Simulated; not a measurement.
Co III, configuration [Ar] 3d7 (the NIST ground configuration). Method: Dirac Kohn-Sham, SOGGA, spin-unpolarised, spherical densities, finite nucleus; open shells are shared between the two j in proportion to 2j + 1; Fermi nuclear charge, rms radius 3.7875 fm; computed with a radial shooting solver on a logarithmic mesh with Libxc functionals.

Unscreened Slater integrals over Kohn-Sham orbitals (eV). Large and small components are both included. Empty in this configuration: 4s1/2.

integral           value
F0(3d5/2,3d5/2)   24.811
F2(3d5/2,3d5/2)   11.305
F4(3d5/2,3d5/2)   6.9994
F0(3d5/2,3d3/2)   24.875
F2(3d5/2,3d3/2)   11.334
G2(3d5/2,3d3/2)   11.325
G4(3d5/2,3d3/2)   7.0122
F0(3d5/2,3p3/2)   27.086
F2(3d5/2,3p3/2)   12.655
G1(3d5/2,3p3/2)   15.684
G3(3d5/2,3p3/2)   9.4617
F0(3d5/2,3p1/2)   27.231
G3(3d5/2,3p1/2)   9.5018
F0(3d5/2,4s1/2)   12.634
G2(3d5/2,4s1/2)   1.6602
F0(3d3/2,3d3/2)   24.939
F2(3d3/2,3d3/2)   11.364
F0(3d3/2,3p3/2)   27.162
F2(3d3/2,3p3/2)   12.694
G1(3d3/2,3p3/2)   15.725
G3(3d3/2,3p3/2)   9.4880
F0(3d3/2,3p1/2)   27.308
G1(3d3/2,3p1/2)   15.818
F0(3d3/2,4s1/2)   12.643
G2(3d3/2,4s1/2)   1.6436
F0(3p3/2,3p3/2)   30.004
F2(3p3/2,3p3/2)   14.970
F0(3p3/2,3p1/2)   30.182
G2(3p3/2,3p1/2)   15.045
F0(3p3/2,4s1/2)   12.949
G1(3p3/2,4s1/2)  0.84495
F0(3p1/2,3p1/2)   30.364
F0(3p1/2,4s1/2)   12.963
G1(3p1/2,4s1/2)  0.83458
F0(4s1/2,4s1/2)   10.109

Cost: the run behind this took 0.09 s on one thread (processor not recorded).
